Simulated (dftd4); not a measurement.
C$_{7}$H$_{15}$, charge +1, singlet, at a GFN2-xTB geometry (a state made from the parent by changing its charge); D4 for r2scan in dftd4.

Here is a job for dftd4.
```
$ dftd4 mol.xyz --func r2scan --charge 1 --json dftd4.json --noedisp --grad

# file mol.xyz
22

C      3.27790449    -0.65878401    -0.14797488
C      2.41774014     0.44606311     0.19199550
C      1.25602984     0.34861045     1.00834560
C      0.27062355     0.08915205    -0.20998507
C     -1.16049125     0.16520136     0.33253252
C     -2.14559744    -0.15446643    -0.79515247
C     -3.57157510    -0.09230389    -0.25876775
H      2.94274901    -1.61649620     0.24357982
H      4.26082959    -0.42724700     0.28846558
H      3.48590244    -0.71398444    -1.21984346
H      2.64177690     1.40622676    -0.26336795
H      1.21970069    -0.50582601     1.67946187
H      0.95319400     1.26817544     1.50237319
H      0.38869201     0.83947392    -0.99259473
H      0.45664350    -0.89866102    -0.62901747
H     -1.36515437     1.16326665     0.72007792
H     -1.28828776    -0.55153607     1.14423538
H     -2.02750996     0.56441334    -1.60688440
H     -1.94758475    -1.15130467    -1.19123823
H     -3.80176570     0.89933724     0.12135135
H     -4.26703095    -0.32196232    -1.06197173
H     -3.71995989    -0.81471128     0.53941242
```

What does dftd4 print? Leave out banner, timings and long lists.


```
                    ____  _____ _____     ____  _  _
      -------------|  _ \|  ___|_   _|---|  _ \| || |------------
     |             | | | | |_    | | ___ | | | | || |_           |
     |             | |_| |  _|   | ||___|| |_| |__   _|          |
     |             |____/|_|     |_|     |____/   |_|            |
     |             ===================================           |
     |            E. Caldeweyher, S. Ehlert & S. Grimme          |
     |          Mulliken Center for Theoretical Chemistry        |
     |                    University of Bonn                     |
      -----------------------------------------------------------

Rational (Becke-Johnson) damping: r2scan-D4-ATM
---------------------
  s6         1.0000
  s8         0.6019
  s9         1.0000
  a1         0.5156
  a2         5.7734
 alp        16.0000
--------------------

Dispersion energy:      -3.9484140720186E-03 Eh

Gradient norm:           1.5876140501434E-04 Eh/a0
--------------------------------------------------
     #    Z           dE/dx      dE/dy      dE/dz
--------------------------------------------------
     1    6 C     6.410E-05 -2.208E-05 -8.524E-06
     2    6 C     6.023E-05  1.282E-05  1.930E-06
     3    6 C     3.065E-05  1.037E-05  3.467E-05
     4    6 C     1.475E-05  3.547E-06 -1.061E-05
     5    6 C    -4.019E-05  6.577E-06  1.641E-05
     6    6 C    -5.403E-05 -7.589E-06 -2.939E-05
     7    6 C    -6.603E-05 -3.308E-06 -2.596E-06
     8    1 H     2.142E-05 -3.751E-06 -1.217E-06
     9    1 H     1.244E-05 -3.318E-06 -2.202E-06
    10    1 H     1.877E-05 -4.067E-06 -2.099E-06
    11    1 H     1.740E-05  1.539E-06  1.989E-06
    12    1 H     1.396E-05  2.464E-06  8.551E-06
    13    1 H     1.159E-05  7.275E-06  9.466E-06
    14    1 H     3.350E-06  6.242E-06  3.461E-07
    15    1 H     5.171E-06 -3.268E-07  1.870E-06
    16    1 H    -1.219E-05  2.307E-06 -7.104E-07
    17    1 H    -1.322E-05 -1.434E-06  7.902E-07
    18    1 H    -2.043E-05 -8.512E-07 -5.317E-06
    19    1 H    -2.159E-05 -2.473E-06 -5.238E-06
    20    1 H    -1.695E-05 -2.855E-06 -3.420E-06
    21    1 H    -1.180E-05 -6.818E-07 -7.084E-07
    22    1 H    -1.739E-05 -4.068E-07 -3.991E-06
--------------------------------------------------

Virial:
--------------------------------------------------
      component           x          y          z
--------------------------------------------------
          x       2.556E-03 -1.792E-05  2.417E-04
          y      -1.792E-05  1.070E-04  7.705E-05
          z       2.417E-04  7.705E-05  2.076E-04
--------------------------------------------------

[Info] Dispersion results written to 'dftd4.txt'
[Info] JSON dump of results written to 'dftd4.json'
```
